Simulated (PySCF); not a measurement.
## Levels of Rf(73+) from EOM-EA-GCCSD

Reference: closed-shell Rf(74+), [Ar] 3d10 4s2; one electron is added. Calculated with PySCF 2.14, two-component X2C-1e with screened spin-orbit coupling, an even-tempered Gaussian basis (17 s from 6.9 bohr⁻², ratio 2.6; 16 p from 9 bohr⁻², ratio 2.6; 10 d from 9 bohr⁻², ratio 2.6; 6 f from 9.2 bohr⁻², ratio 2.8); frozen [Ar]; the 84 highest virtual spinors dropped; of the others 68 kept and the rest restored at second order. No Breit or QED terms. Binding energies in eV.

```tsv
level	Koopmans	second order	EOM-CCSD
4p1/2	6205.1	6206.5	6206.1
4p3/2	5577.7	5579.8	5579.8
```

For comparison, the ionisation energy of Rf(73+) is 6200 ± 90 eV (theoretical estimate listed by NIST; NIST Atomic Spectra Database, ionization energies).

Timing: the PySCF run behind this took 14 s of wall time on one thread of Arm Neoverse V2. The host was shared, so the time is rough. Work shared with other runs, such as the integrals, isn't counted.
